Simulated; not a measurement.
CH$_{8}$Si$_{2}$Te (`C[SiH2][SiH2][TeH]`). Charge 0, multiplicity 1. Te: def2 effective core potential.

```xyz
12

C     0.085   -1.098   -1.486
Si   -0.689   -0.793    0.191
Si   -0.402    1.437    0.827
Te    2.050    1.953    0.836
H    -0.413   -0.504   -2.255
H     0.006   -2.151   -1.763
H     1.141   -0.819   -1.473
H    -0.037   -1.634    1.235
H    -2.141   -1.133    0.177
H    -0.955    2.382   -0.183
H    -1.021    1.751    2.144
H     2.377    0.608    1.750
```

Q: List the harmonic frequencies (cm⁻¹, unscaled) at PBE0-D4/def2-TZVP. (Best estimate.)

A: Computed: 51, 72, 121, 152, 174, 315, 389, 429, 445, 521, 619, 647, 692, 728, 745, 875, 886, 921, 938, 1275, 1449, 1452, 2148, 2194, 2202, 2206, 2216, 3054, 3141, 3143.

Q: Is this a minimum?

A: Yes, all 30 modes are real.

Q: Give the ideal-gas thermochemistry at 298.15 K and 1 bar (rigid rotor, harmonic oscillator; point group C1, symmetry number 1).

A: Zero-point energy 204.6 kJ/mol; H(298) − E = 229.9 kJ/mol; entropy 397.0 J/(mol·K), of which translation 175.2, rotation 121.9, vibration 100.0; G(298) − E = 111.5 kJ/mol. Modes under 100 cm⁻¹ are hindered rotations or soft bends, so the harmonic entropy is rough.

Wall times of runs on this molecule (12 atoms): PBE0-D4/def2-TZVP relaxation, 31 s; PBE0-D4/def2-TZVP vibrational analysis, 3.7 min. They ran on 4 threads of Intel Xeon at 2.8 GHz. The hosts were shared, so the times are rough. The program was a development build.
